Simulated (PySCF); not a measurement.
This PySCF input asks for the NMR shieldings of `C([Si@@H](C(F)F)Br)#CCBr`, C$_{4}$H$_{4}$Br$_{2}$F$_{2}$Si; the geometry comes from GFN2-xTB.

```python
import basis_set_exchange as bse
import numpy as np
from pyscf import gto, dft
from pyscf.prop import nmr

atoms = """
F    -1.719700   -1.886404   -0.098282
C    -2.405484   -0.729367    0.107813
F    -3.530654   -0.813855   -0.652640
Si   -1.354155    0.798424   -0.450324
Br   -1.928838    2.449156    0.917818
C     0.402879    0.369696   -0.130800
C     1.550725    0.083121    0.105742
C     2.931993   -0.223100    0.330861
Br    4.061041    0.651059   -1.037542
H    -2.725887   -0.727706    1.160113
H    -1.677881    1.167561   -1.814209
H     3.270922    0.156121    1.295782
H     3.120650   -1.294221    0.247938
"""
names = dict.fromkeys(["F", "C", "Si", "Br", "H"], "pcSseg-1")
basis = {el: gto.basis.parse(bse.get_basis(n, elements=[el], fmt="nwchem")) for el, n in names.items()}
mol = gto.M(atom=atoms, basis=basis, charge=0, verbose=0)
mf = dft.RKS(mol, xc="PBE0")
mf.grids.level = 2
mf.grids.alignment = dft.numint.BLKSIZE   # the property module wants whole blocks of grid points
mf.conv_tol = 1e-9
mf.kernel()

calc = nmr.RKS(mf)   # GIAO
C = mf.mo_coeff
Co = C[:, mf.mo_occ > 0]
resp = mf.gen_response(singlet=True, hermi=2)
def vind(x):   # induced exchange potential for any number of trial vectors
    d = np.einsum("pi,xij,qj->xpq", C, 2 * x.reshape(-1, C.shape[1], Co.shape[1]), Co, optimize=True)
    return np.einsum("xpq,pi,qj->xij", resp(d - d.transpose(0, 2, 1)), C, Co, optimize=True).ravel()
mo1, _ = nmr.rhf.solve_mo1(calc, with_cphf=vind)
sigma = calc.kernel(mo1)
for i, s in enumerate(sigma):   # ppm
    w = np.linalg.eigvalsh((s + s.T) / 2)
    print("%2d %-2s iso %8.1f  s11 %8.1f  s22 %8.1f  s33 %8.1f" % (i, mol.atom_pure_symbol(i), w.mean(), *w))
```

Q: Give the expected output.

A: 
```
 0 F  iso    310.3  s11    186.9  s22    312.6  s33    431.5
 1 C  iso     58.8  s11     45.4  s22     64.3  s33     66.7
 2 F  iso    323.7  s11    199.9  s22    328.3  s33    442.8
 3 Si iso    376.6  s11    357.6  s22    366.7  s33    405.5
 4 Br iso   2662.3  s11   2492.8  s22   2627.4  s33   2866.8
 5 C  iso     94.9  s11     15.2  s22     27.1  s33    242.4
 6 C  iso     70.9  s11    -35.9  s22    -17.0  s33    265.5
 7 C  iso    156.9  s11    136.2  s22    156.6  s33    177.9
 8 Br iso   2067.3  s11   1346.5  s22   1804.3  s33   3051.0
 9 H  iso     25.4  s11     24.1  s22     25.5  s33     26.5
10 H  iso     26.3  s11     22.9  s22     24.2  s33     31.9
11 H  iso     27.5  s11     20.6  s22     27.2  s33     34.8
12 H  iso     27.5  s11     20.4  s22     27.2  s33     35.0
```

These numbers come from an equivalent density-fitted implementation of the same equations, which agrees with the script to about 0.01 ppm for H and up to a few tenths of a ppm for heavy atoms, so last digits may differ.

Relativistic effects, spin–orbit coupling among them, are left out; they matter for Br and for the light atoms bonded to it.

Size and cost of the density-fitted run: 228 basis functions, 93 s wall time on 1 thread of an Arm Neoverse N1, shared host; peak memory 1.1 GiB.
